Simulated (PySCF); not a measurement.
C5H3FO2 (charge -1 and doublet state).
Structure used (GFN2-xTB), in Å, numbered top down from 1:
```
atom  x, y, z in Å
O1    -0.775   -2.408   -0.252
C2    -0.414   -1.197   -0.130
C3    -1.286   -0.071   -0.166
C4    -0.860    1.217   -0.031
O5     0.507    1.587    0.163
C6     1.317    0.484    0.191
F7     2.620    0.886    0.376
C8     0.977   -0.801    0.067
H9    -2.346   -0.234   -0.308
H10   -1.480    2.097   -0.050
H11    1.747   -1.556    0.113
```

As a line formula: `[O-][C]1C=COC(F)=C1` [radical] (charge -1).

Method used: PySCF 2.14.0, UKS B3LYP, pcH-1 on C F H O, non-relativistic, mean-field spin-orbit, GIAO. Whether the extra electron is bound in the gas phase wasn't checked; a finite basis holds it in any case. Couplings are sensitive to structure, and on GFN2-xTB geometries they can be far from those on DFT ones, by a factor of two or more for some ions and for spin on atoms past the first row. No stability test was run, so a lower SCF solution isn't excluded.

Break the g tensor into its mass correction, gauge correction and orbital-Zeeman/spin–orbit terms.

| Δg (ppm) | 1 | 2 | 3 |
| --- | --- | --- | --- |
| relativistic mass correction | -240 | -240 | -240 |
| gauge correction | -13 | 45 | 46 |
| orbital Zeeman/spin–orbit | -21 | 2742 | 3720 |
| total | -274 | 2547 | 3526 |

So g = 2.00205, 2.00487, 2.00585 and g_iso = 2.00425; the tensor is rhombic: the two nearest values differ by 26 % of g3 − g1. Axes: g1 is normal to the molecular plane and g2 points within 5° of the C4–O5 bond.

At 9.566 GHz, how far is the centre of the isotropic spectrum from where a free electron (g = 2.002319) resonates?

B = hν/(g μB) with μB/h = 13.99624 MHz/mT gives 341.34 mT for the free electron and 341.01 mT at g_iso, 0.33 mT lower.

How much does each term add to the isotropic shift?

The orbital-Zeeman/spin–orbit term 2147, the mass correction -240 and the gauge correction 26 ppm, for a total of 1933 ppm. The orbital-Zeeman/spin–orbit term is the largest in size. The mass correction is the same along every axis, so the anisotropy comes from the other two: their spans along these axes are 59 (gauge) and 3741 ppm (orbital Zeeman/spin–orbit).

In a frozen sample, at which fields do the three g values resonate at 9.5, 34, 94 and 263 GHz (hyperfine left aside), and which band first spreads them over more than twice a line width of 0.5 mT?

```json
{"band": "X", "GHz": "9.5", "B(g3) mT": "338.39", "B(g2) mT": "338.55", "B(g1) mT": "339.03", "spread mT": "0.64"}
{"band": "Q", "GHz": "34.0", "B(g3) mT": "1211.07", "B(g2) mT": "1211.66", "B(g1) mT": "1213.37", "spread mT": "2.30"}
{"band": "W", "GHz": "94.0", "B(g3) mT": "3348.26", "B(g2) mT": "3349.89", "B(g1) mT": "3354.61", "spread mT": "6.35"}
{"band": "J", "GHz": "263.0", "B(g3) mT": "9368.00", "B(g2) mT": "9372.57", "B(g1) mT": "9385.78", "spread mT": "17.78"}
```

The spread grows in proportion to the frequency. Q band is the first where it exceeds 1.0 mT.

The Mulliken spin populations are largest on C4 (+0.50), C2 (+0.24), O1 (+0.23) and C6 (+0.12). Three atoms exceed +0.15. The positive populations add up to 1.16 and the negative ones to -0.16, together 2S = 1.

The HOMO–LUMO gaps are 2.23 eV among the α and 5.47 eV among the β orbitals.

The SMILES draws the unpaired electron on C2; the largest computed Mulliken spin population is on C4 (0.50 against 0.24).

Time and hardware: the PySCF run behind this (11 atoms in its input) took 38 s of wall time on one thread of Intel Xeon Platinum 8581C, with a peak memory of 0.9 GiB. The host was shared with other jobs, which can slow a run.
